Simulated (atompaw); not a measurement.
# Scattering properties, PAW (atompaw) potential for zinc

atompaw 4.2.0.5 input, output lines left out:

```
Zn 30
GGA-PBE scalarrelativistic loggrid 1500 logderivrange -3 5 201
4 4 3 0 0 0
4 1 0
0 0 0
c
c
c
v
c
c
v
v
3
2.70 2.55 2.25 2.25
y
1.5
n
y
4.65
n
y
3.2
n
y
0.15
n
custom rrkj gramschmidtortho besselshape
bessel
2.70
2.70
2.70
2.50
1.65
1.65
2.70
```

The phase is arctan(r·u′/u) with u = r·R(r), unwrapped; energies in Ry, scanned from -3 to 5 Ry. A pole is an energy at which the radial function vanishes at the test radius. The pseudo phase is shifted by a multiple of π to meet the all-electron one at the reference energy, and phase errors are pseudo minus all-electron; the curves can meet again beyond the range given. Levels narrower than the energy grid can be missing from the lists of poles.

**Question.** For each channel, where are the poles, and over which energies does the pseudopotential scatter like the atom?

**Answer.**

```
channel  radius (bohr)  reference energy (Ry)  poles, all-electron  poles, pseudo  unbroken range about the reference energy with phases within 0.05 rad  phase error 1 Ry above the reference energy (rad)
      s           2.71                  -0.44                 0.71           0.71                                                              below 3.2                                             -0.000
      p           2.71                  -0.08                 1.71           1.70                                                        the whole range                                             -0.002
      d           2.71                  -0.75          -0.69, 3.55    -0.69, 3.56                                                              below 0.9                                             +0.015
      f           2.71                   0.15                 4.68           none                                                              below 2.1                                             +0.001
```

Phases in the d channel:

```csv
E (Ry),all-electron,pseudo
-3.00,1.366,1.368
-2.52,1.349,1.351
-2.04,1.326,1.328
-1.56,1.291,1.294
-1.08,1.208,1.212
-0.60,-1.745,-1.741
-0.12,-1.920,-1.911
0.36,-2.063,-2.045
0.84,-2.363,-2.319
1.32,-3.213,-3.116
1.80,-4.124,-4.091
2.28,-4.449,-4.443
2.76,-4.590,-4.589
3.24,-4.672,-4.672
3.72,-4.732,-4.731
4.20,-4.784,-4.779
4.68,-4.839,-4.827
```

Cost: the atompaw run behind this took 6.5 s of wall time on one thread (processor not recorded).
